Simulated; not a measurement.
Mulliken charges of `FC(=C=S)[O][GeH3]` from r2SCAN/def2-TZVPP (PBE0-D4/def2-TZVP geometry).

```
atom   x (Å)   y (Å)   z (Å)  charge (e)
  F1   1.923  -0.753  -0.087      -0.191
  C2   0.932  -0.102  -0.721       0.320
  C3   0.661  -0.399  -1.974      -0.012
  S4   0.344  -0.704  -3.464      -0.078
  O5   0.320   0.824  -0.004      -0.380
 Ge6  -0.824   0.343   1.331       0.312
  H7  -1.733  -0.746   0.752       0.009
  H8   0.015  -0.161   2.510       0.011
  H9  -1.549   1.652   1.640       0.009
```

Question: By hand: the dipole of these point charges (1 e Å = 4.8032 D).

Answer: Σ q r = (-0.512, -0.029, 0.546) e Å, of length 0.749 e Å = 3.60 D.

Question: How does the dipole of the full density compare? (Estimate.)

Answer: The calculation gave: (-0.388, 0.037, 0.450) e Å, 2.86 D; the point charges give 1.26 times that, at 6° from its direction.

Point charges leave out the atoms' own dipoles, such as those of lone pairs, and Mulliken's split depends on the basis, so the two needn't agree.

Wall times of runs on this molecule (9 atoms): PBE0-D4/def2-TZVPP single point, 3.7 s; PBE0-D4/def2-TZVP vibrational analysis, 3.2 min; PBE0-D4/def2-TZVP relaxation, 5.3 min. They ran on 4 threads of Arm Neoverse V2. The hosts were shared with other jobs. The program was a development build.
